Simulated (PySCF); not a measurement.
```xyz
4
charge 0 multiplicity 1, angstrom
Lr    0.0000    0.0000   -0.1942
Cl    2.3543    0.0000    0.3538
Cl   -1.1772    2.0389    0.3538
Cl   -1.1772   -2.0389    0.3538
```

Computed with PBE/[Lr Stuttgart RSC 1997 with ECP60, Cl def2-TZVP], scalar-relativistic core potentials, density fitting, no spin–orbit coupling, PySCF.

This geometry of LrCl₃ is a stationary point at this level.

Problem. What is the point group?

Solution. C3v.

Problem. Is it a minimum?

Solution. Yes: all harmonic wavenumbers are real, though the softest, 39 cm⁻¹, leaves little margin.

Problem. What are the dipole moment and the gap between the highest occupied and lowest empty levels?

Solution. 3.33 D and 3.80 eV.

Problem. Give the atomic charges and bond orders.

Solution. 
```
   atom  Mulliken  Löwdin  polar tensor  Mayer order to Lr1
    Lr1      1.16   -0.25          1.80                   –
Cl2,3,4     -0.39    0.08         -0.60                1.10
```

Stability towards spin polarisation was not tested. Other isomers or separated fragments may lie lower. No spin–orbit coupling is included, which matters more the heavier the element.

Cost: the PySCF run behind this (4 atoms in its input) took 2.1 min of wall time on 8 threads (processor not recorded).
